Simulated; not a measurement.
Values are calculated unless marked as measured or tabulated.
Ionisation ladder of berkelium, from Bk22+ to Bk43+. Each ion is in the ground configuration listed by NIST, and IE = E(next ion) - E(this ion). Level of theory: non-relativistic Kohn-Sham, LDA (Slater exchange, Perdew-Wang correlation), spin-unpolarised, spherical densities, point nucleus; relativity is left out, which matters for an element this heavy (a radial shooting solver on a logarithmic mesh with Libxc functionals).

| species | configuration | E (hartree) | IE, Delta-SCF (eV) | -e(HOMO) (eV) | HOMO | <r> HOMO (bohr) | IE, NIST (eV) | kind | error (eV) |
|---|---|---|---|---|---|---|---|---|---|
| Bk22+ | [Xe] 4f14 5d7 | -28925.5719 | 599.46 | 583.75 | 5d | 0.716 | 590 | theory | +9.5 |
| Bk23+ | [Xe] 4f14 5d6 | -28903.5421 | 631.14 | 615.23 | 5d | 0.709 | 621 | theory | +10.1 |
| Bk24+ | [Xe] 4f14 5d5 | -28880.3483 | 663.19 | 647.10 | 5d | 0.703 | 652 | theory | +11.2 |
| Bk25+ | [Xe] 4f14 5d4 | -28855.9764 | 695.62 | 679.35 | 5d | 0.697 | 700 | theory | -4.4 |
| Bk26+ | [Xe] 4f14 5d3 | -28830.4128 | 728.41 | 711.96 | 5d | 0.691 | 733 | theory | -4.6 |
| Bk27+ | [Xe] 4f14 5d2 | -28803.6441 | 761.56 | 744.93 | 5d | 0.686 | 768 | theory | -6.4 |
| Bk28+ | [Xe] 4f14 5d1 | -28775.6574 | 795.04 | 778.24 | 5d | 0.680 | 800 | theory | -5.0 |
| Bk29+ | [Xe] 4f14 | -28746.4401 | 940.69 | 923.13 | 5p | 0.650 | 960 | theory | -19.3 |
| Bk30+ | [Kr] 4d10 4f14 5s2 5p5 | -28711.8703 | 975.98 | 958.30 | 5p | 0.646 | 1000 | theory | -24.0 |
| Bk31+ | [Kr] 4d10 4f14 5s2 5p4 | -28676.0036 | 1011.5 | 993.71 | 5p | 0.642 | 1040 | theory | -28.5 |
| Bk32+ | [Kr] 4d10 4f14 5s2 5p3 | -28638.8314 | 1047.2 | 1029.3 | 5p | 0.638 | 1080 | theory | -32.8 |
| Bk33+ | [Kr] 4d10 4f14 5s2 5p2 | -28600.3463 | 1083.1 | 1065.2 | 5p | 0.634 | 1200 | theory | -116.9 |
| Bk34+ | [Kr] 4d10 4f14 5s2 5p1 | -28560.5424 | 1119.1 | 1101.1 | 5p | 0.630 | 1240 | theory | -120.9 |
| Bk35+ | [Kr] 4d10 4f14 5s2 | -28519.4161 | 1218.4 | 1200.1 | 5s | 0.617 | 1360 | theory | -141.6 |
| Bk36+ | [Kr] 4d10 4f14 5s1 | -28474.6418 | 1254.5 | 1236.6 | 5s | 0.614 | 1410 | theory | -155.5 |
| Bk37+ | [Kr] 4d10 4f14 | -28428.5396 | 1695.7 | 1660.3 | 4f | 0.304 | 1550 | theory | +145.7 |
| Bk38+ | [Kr] 4d10 4f13 | -28366.2227 | 1767.3 | 1731.4 | 4f | 0.301 | 1630 | theory | +137.3 |
| Bk39+ | [Kr] 4d10 4f12 | -28301.2745 | 1840.0 | 1803.5 | 4f | 0.298 | 1720 | theory | +120.0 |
| Bk40+ | [Kr] 4d10 4f11 | -28233.6562 | 1913.7 | 1876.7 | 4f | 0.296 | 1800 | theory | +113.7 |
| Bk41+ | [Kr] 4d10 4f10 | -28163.3297 | 1988.4 | 1950.9 | 4f | 0.293 | 1890 | theory | +98.4 |
| Bk42+ | [Kr] 4d10 4f9 | -28090.2569 | 2064.2 | 2026.1 | 4f | 0.291 | 1970 | theory | +94.2 |
| Bk43+ | [Kr] 4d10 4f8 | -28014.4001 | 2140.9 | 2102.4 | 4f | 0.288 | 2050 | theory | +90.9 |

Reference values: NIST Atomic Spectra Database (exp. = measured, semi-emp. = semi-empirical, theory = theoretical value adopted there). The ionisation energy per charge of the ion left behind rises most, in proportion, at Bk37+ ([Kr] 4d10 4f14), from 33.906 to 44.624 eV. Relativity is left out here, which matters for elements this heavy. Spin polarisation and multiplet splitting are left out, so open shells lie too high by an amount that depends on their filling.

Beside tabulated values, note that spin-unpolarised runs miss the spin-polarisation part of the exchange energy of open shells.

Time and hardware: 23 timed runs behind this took 0.09 to 0.13 s of wall time each (median 0.11 s), on one thread (processor not recorded).
